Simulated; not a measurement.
Exchange energies: the exact (Fock) value of the Kohn-Sham orbitals and density-functional approximations, as 100 (|E| - |E exact|)/|E exact|, negative where the magnitude is too small. Species: No [Rn] 5f14 7s2; Eu+ [Xe] 4f7 6s1; S15+ 1s1; Am2+ [Rn] 5f7; Og [Rn] 5f14 6d10 7s2 7p6. Calculated with a radial shooting solver on a logarithmic mesh with Libxc functionals: non-relativistic Kohn-Sham, r2SCAN, spin-polarised, spherical densities, point nucleus; meta-GGA in the generalised Kohn-Sham scheme. Every spin shell is full or empty, so the densities are truly spherical. Functionals are evaluated on that one density, not self-consistently.

| functional | No | Eu+ | S15+ | Am2+ | Og |
|---|---|---|---|---|---|
| exact (hartree) | -511.803 | -230.277 | -4.99804 | -454.643 | -645.786 |
| LDA | -3.37 | -4.22 | -14.22 | -3.53 | -3.23 |
| PBE | -0.30 | -0.26 | -2.09 | -0.34 | -0.37 |
| PW91 | +0.07 | +0.15 | -1.79 | +0.03 | -0.01 |
| OPTX | +2.21 | +1.67 | -0.60 | +2.08 | +2.28 |
| WC | -0.53 | -0.61 | -4.03 | -0.59 | -0.57 |
| G96 | +0.51 | +0.54 | -0.40 | +0.46 | +0.44 |
| APBE | +0.23 | +0.41 | -0.55 | +0.20 | +0.13 |
| TPSS | -0.45 | -0.24 | +0.01 | -0.48 | -0.54 |
| revTPSS | -0.85 | -0.80 | 0.00 | -0.90 | -0.91 |
| SCAN | +0.02 | +0.21 | +0.01 | +0.01 | -0.09 |
| r2SCAN | -0.21 | -0.04 | +0.01 | -0.22 | -0.30 |
| MS2 | -0.65 | -0.51 | +0.01 | -0.68 | -0.72 |
| Tao-Mo | -0.79 | -0.70 | +0.01 | -0.84 | -0.85 |
| TASK | -1.64 | -1.99 | +0.01 | -1.70 | -1.61 |

Time and hardware: 5 timed runs behind this took 0.04 to 0.32 s of wall time each (median 0.28 s), on one thread (processor not recorded).
